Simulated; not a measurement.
System: ZnCl, charge 1, multiplicity 1. SMILES: [Cl][Zn+]
Coordinates optimised at B3LYP-D3(BJ)/def2-TZVP:
```xyz
2

Zn     0.0000     0.0000    -0.7498
Cl     0.0000     0.0000     1.3232
```
Charge +1, spin multiplicity 1.

Wanted: vertical triplet-singlet gap (E(triplet) - E(singlet); each state is the SCF solution reached for its spin), in kcal/mol. Conventions: valence correlation only, UHF/UKS for unpaired electrons, spin-orbit terms neglected. Frozen are the shells of the preceding noble gas and the d and f shells that filled before the atom's block. No relativistic terms. CBS marks a two-point X^-3 extrapolation of the correlation energy; Hartree-Fock from the larger set. [CCSD(T)-MP2]/basis is that difference in the basis named.

```json
[
 {"level": "HF/def2-SVPD", "program": "unnamed code", "vertical triplet-singlet gap (kcal/mol)": "?"},
 {"level": "HF/def2-QZVPPD", "program": "unnamed code", "vertical triplet-singlet gap (kcal/mol)": "45.4"},
 {"level": "B3LYP/def2-TZVPD", "program": "unnamed code", "vertical triplet-singlet gap (kcal/mol)": "?"},
 {"level": "PBE0/def2-TZVPD", "program": "unnamed code", "vertical triplet-singlet gap (kcal/mol)": "58.9"},
 {"level": "CAM-B3LYP/def2-TZVPD", "program": "unnamed code", "vertical triplet-singlet gap (kcal/mol)": "56.1"},
 {"level": "wB97M-V/def2-TZVPD", "program": "unnamed code", "vertical triplet-singlet gap (kcal/mol)": "62.6"},
 {"level": "wB97X-V/def2-TZVPD", "program": "unnamed code", "vertical triplet-singlet gap (kcal/mol)": "61.3"},
 {"level": "B2PLYP/def2-TZVPD", "program": "unnamed code", "vertical triplet-singlet gap (kcal/mol)": "?"},
 {"level": "MP2/def2-TZVPPD", "program": "unnamed code", "vertical triplet-singlet gap (kcal/mol)": "63.3"},
 {"level": "MP2/CBS(def2-TZVPPD,def2-QZVPPD)", "program": "unnamed code", "vertical triplet-singlet gap (kcal/mol)": "64.4"},
 {"level": "RI-MP2/def2-TZVPPD", "program": "unnamed code", "vertical triplet-singlet gap (kcal/mol)": "63.3"},
 {"level": "RI-MP2/def2-QZVPPD", "program": "unnamed code", "vertical triplet-singlet gap (kcal/mol)": "64.0"},
 {"level": "RI-MP2/CBS(def2-TZVPPD,def2-QZVPPD)", "program": "unnamed code", "vertical triplet-singlet gap (kcal/mol)": "64.4"},
 {"level": "SCS-MP2/def2-SVPD", "program": "unnamed code", "vertical triplet-singlet gap (kcal/mol)": "65.2"},
 {"level": "SCS-MP2/def2-QZVPPD", "program": "unnamed code", "vertical triplet-singlet gap (kcal/mol)": "64.6"},
 {"level": "CCSD/def2-TZVPPD", "program": "unnamed code", "vertical triplet-singlet gap (kcal/mol)": "59.8"},
 {"level": "CCSD(T)/def2-SVPD", "program": "unnamed code", "vertical triplet-singlet gap (kcal/mol)": "64.0"},
 {"level": "CCSD(T)/def2-QZVPPD", "program": "unnamed code", "vertical triplet-singlet gap (kcal/mol)": "?"},
 {"level": "RI-MP2/CBS(def2-TZVPPD,def2-QZVPPD)+[CCSD(T)-MP2]/def2-TZVPPD", "program": "unnamed code", "vertical triplet-singlet gap (kcal/mol)": "62.8"},
 {"level": "RI-MP2/CBS(def2-TZVPPD,def2-QZVPPD)+[CCSD(T)-MP2]/def2-QZVPPD", "program": "unnamed code", "vertical triplet-singlet gap (kcal/mol)": "?"},
 {"level": "CCSD(T)/CBS(def2-TZVPPD,def2-QZVPPD)", "program": "unnamed code", "vertical triplet-singlet gap (kcal/mol)": "62.2"}
]
```

**Question.** Some entries are withheld; supply them.

**Answer.** 
- HF/def2-SVPD, vertical triplet-singlet gap (kcal/mol): 47.8
- B3LYP/def2-TZVPD, vertical triplet-singlet gap (kcal/mol): 57.8
- B2PLYP/def2-TZVPD, vertical triplet-singlet gap (kcal/mol): 60.1
- CCSD(T)/def2-QZVPPD, vertical triplet-singlet gap (kcal/mol): 62.1
- RI-MP2/CBS(def2-TZVPPD,def2-QZVPPD)+[CCSD(T)-MP2]/def2-QZVPPD, vertical triplet-singlet gap (kcal/mol): 62.4
